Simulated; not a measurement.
Cn, configuration [Rn] 5f14 6d10 7s2 (a chosen configuration; the ground configuration is not known).

Method: scalar-relativistic Kohn-Sham, r2SCAN, spin-polarised, spherical densities, finite nucleus; meta-GGA in the generalised Kohn-Sham scheme; Fermi nuclear charge, rms radius 6.07 fm (estimated from 0.836 A^(1/3) + 0.57 fm); computed with a radial shooting solver on a logarithmic mesh with Libxc functionals.

Energy parts (hartree):
total: -46915.1857
kinetic: 62086.9283
electron-nucleus: -125042.0253
Hartree: 16722.0015
exchange-correlation: -682.0902

Orbitals (lengths in bohr, moments of r in powers of bohr; r(90%) holds 90 % of the orbital's charge):
| orbital | occ. | eigenvalue (hartree) | r(90%) | <r^2> | <r> | <1/r> |
|---|---|---|---|---|---|---|
| 1s | 2 | -7068.276 | 0.0187 | 0.0001406 | 0.009808 | 187.1 |
| 2s | 2 | -1440.363 | 0.0652 | 0.002043 | 0.04118 | 44.20 |
| 2p | 6 | -1082.117 | 0.0685 | 0.002131 | 0.04155 | 31.38 |
| 3s | 2 | -386.5167 | 0.159 | 0.01330 | 0.1075 | 15.75 |
| 3p | 6 | -290.7513 | 0.176 | 0.01600 | 0.1172 | 12.29 |
| 3d | 10 | -232.4280 | 0.167 | 0.01370 | 0.1083 | 11.04 |
| 4s | 2 | -110.5204 | 0.328 | 0.05943 | 0.2294 | 6.872 |
| 4p | 6 | -79.48582 | 0.371 | 0.07524 | 0.2574 | 5.591 |
| 4d | 10 | -57.20275 | 0.391 | 0.08131 | 0.2661 | 4.995 |
| 4f | 14 | -36.54296 | 0.384 | 0.07364 | 0.2528 | 4.628 |
| 5s | 2 | -28.51853 | 0.639 | 0.2310 | 0.4546 | 3.235 |
| 5p | 6 | -18.27747 | 0.742 | 0.3093 | 0.5252 | 2.650 |
| 5d | 10 | -10.15763 | 0.852 | 0.3969 | 0.5922 | 2.267 |
| 6s | 2 | -5.05085 | 1.31 | 0.9663 | 0.9309 | 1.473 |
| 5f | 14 | -2.70565 | 1.07 | 0.5854 | 0.7093 | 1.829 |
| 6p | 6 | -2.30013 | 1.67 | 1.536 | 1.170 | 1.125 |
| 7s | 2 | -0.35328 | 3.58 | 6.748 | 2.438 | 0.5246 |
| 6d | 10 | -0.30894 | 2.67 | 3.571 | 1.744 | 0.7476 |

The highest occupied level is 6d at -8.407 eV. Summed over all electrons, <r^2> = 77.53 bohr^2, which gives a Langevin (diamagnetic) susceptibility term of -61.4 x 10^-6 cm^3/mol.

Timing: the run behind this took 0.35 s on one thread (processor not recorded).
